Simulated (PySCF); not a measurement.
A series of related compounds: Ga(NH3)Cl3 (SMILES [NH3]->[Ga]([Cl])([Cl])[Cl]); Ga(NHMe2)Cl3 (C[NH](C)->[Ga]([Cl])([Cl])[Cl], C2H7Cl3GaN); Ga(H2O)Cl3 (SMILES [OH2]->[Ga]([Cl])([Cl])[Cl]); SMILES [PH3]->[Ga]([Cl])([Cl])[Cl], Cl3GaH3P; SMILES C[S](C)->[Ga]([Cl])([Cl])[Cl], C2H6Cl3GaS; Ga(H2S)Cl3 ([SH2]->[Ga]([Cl])([Cl])[Cl], Cl3GaH2S); Ga(NCMe)Cl3, C2H3Cl3GaN; Ga(NH2Me)Cl3, CH5Cl3GaN; Ga(SeMe2)Cl3, C2H6Cl3GaSe; Ga(CNMe)Cl3 (SMILES C[N+]#[C-]->[Ga]([Cl])([Cl])[Cl]).

Averaged over atoms made equivalent by symmetry, fast rotation or ring inversion, non-relativistic Hamiltonian, no solvent, one conformer. Geometry from PBE0-D3(BJ)/def2-SVP; shielding tensors at B3LYP/pcSseg-1 (pcSseg-2 on Ga) (GIAO); PySCF 2.14.

δ = σ(ref) − σ, references computed at the same level: 71Ga vs [Ga(H2O)6]3+; 35Cl vs HCl.

(1) How does the 71Ga shift change along the series?

(2) How does the 35Cl shift change along the series?

Results:

(1) 
```
    compound               change  δ (ppm)  HOMO–LUMO gap (eV)
  Ga(NH3)Cl3                 base      350                7.37
Ga(NHMe2)Cl3  donor: NH3 to NHMe2      359                7.62
  Ga(H2O)Cl3    donor: NH3 to H2O      342                7.13
  Ga(PH3)Cl3    donor: NH3 to PH3      349                7.21
 Ga(SMe2)Cl3   donor: NH3 to SMe2      367                7.31
  Ga(H2S)Cl3    donor: NH3 to H2S      354                7.20
 Ga(NCMe)Cl3   donor: NH3 to NCMe      315                6.44
Ga(NH2Me)Cl3  donor: NH3 to NH2Me      356                7.54
Ga(SeMe2)Cl3  donor: NH3 to SeMe2      371                6.96
 Ga(CNMe)Cl3   donor: NH3 to CNMe      324                6.18
```

(2) 
```json
{"compound": "Ga(NH3)Cl3", "change": "base", "δ (ppm)": "10", "HOMO–LUMO gap (eV)": "7.37"}
{"compound": "Ga(NHMe2)Cl3", "change": "donor: NH3 to NHMe2", "δ (ppm)": "-10", "HOMO–LUMO gap (eV)": "7.62"}
{"compound": "Ga(H2O)Cl3", "change": "donor: NH3 to H2O", "δ (ppm)": "25", "HOMO–LUMO gap (eV)": "7.13"}
{"compound": "Ga(PH3)Cl3", "change": "donor: NH3 to PH3", "δ (ppm)": "56", "HOMO–LUMO gap (eV)": "7.21"}
{"compound": "Ga(SMe2)Cl3", "change": "donor: NH3 to SMe2", "δ (ppm)": "16", "HOMO–LUMO gap (eV)": "7.31"}
{"compound": "Ga(H2S)Cl3", "change": "donor: NH3 to H2S", "δ (ppm)": "69", "HOMO–LUMO gap (eV)": "7.20"}
{"compound": "Ga(NCMe)Cl3", "change": "donor: NH3 to NCMe", "δ (ppm)": "25", "HOMO–LUMO gap (eV)": "6.44"}
{"compound": "Ga(NH2Me)Cl3", "change": "donor: NH3 to NH2Me", "δ (ppm)": "-2", "HOMO–LUMO gap (eV)": "7.54"}
{"compound": "Ga(SeMe2)Cl3", "change": "donor: NH3 to SeMe2", "δ (ppm)": "26", "HOMO–LUMO gap (eV)": "6.96"}
{"compound": "Ga(CNMe)Cl3", "change": "donor: NH3 to CNMe", "δ (ppm)": "29", "HOMO–LUMO gap (eV)": "6.18"}
```

Relativistic effects, spin–orbit coupling among them, are left out; they matter for Ga, Se and for the light atoms bonded to it. The averaged Cl atoms aren't alike in the static structure (σ from 893 to 926 ppm); the average presumes fast exchange among these sites.

Run times: 10 timed runs behind this (B3LYP/pcSseg-1 Ga:pcSseg-2 NMR shielding; inputs of 7 to 14 atoms) needed 17 s to 2.1 min of wall time each (median 44 s), on one thread of various Arm Neoverse and Intel Xeon processors. The hosts were shared, so the times are rough.
